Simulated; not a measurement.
Pa, 91 electrons, occupied as [Rn] 5f1 6d2 7s2 (not the ground configuration). Method: scalar-relativistic Kohn-Sham, PBE, spin-polarised, spherical densities, finite nucleus; open shells are filled with parallel spins first (spin-orbit coupling, left out, can overturn this in heavy ions); Fermi nuclear charge, rms radius 5.6995 fm; computed with a radial shooting solver on a logarithmic mesh with Libxc functionals.

Normalised radial functions P(r) = r R(r), r in bohr:

r         6p down  6d down
0.001045   0.0022   0.0000
0.001688   0.0048   0.0000
0.002728   0.0102   0.0001
0.004409   0.0214   0.0003
0.007124   0.0434   0.0011
0.01151    0.0814   0.0039
0.01861    0.1329   0.0123
0.03007    0.1631   0.0347
0.0486     0.0871   0.0795
0.07853   -0.1286   0.1251
0.1279    -0.1997   0.0737
0.2068     0.1759  -0.1168
0.3341     0.2162  -0.1390
0.54      -0.4159   0.1842
0.8727    -0.0731   0.2105
1.41       0.8205  -0.3007
2.279      0.6372  -0.6094
3.683      0.1458  -0.4640
5.952      0.0088  -0.1969
9.619      0.0001  -0.0417

6p down: eigenvalue -23.673 eV, 4 radial nodes at r = 0.0604, 0.172, 0.396, 0.903 bohr, <r> = 1.83 bohr, 90 % of the charge inside 2.63 bohr. 6d down (empty): eigenvalue -2.446 eV, 3 radial nodes at r = 0.157, 0.422, 1.09 bohr, <r> = 3.18 bohr, 90 % of the charge inside 5.02 bohr.

The run behind this took 0.44 s on one thread (processor not recorded).
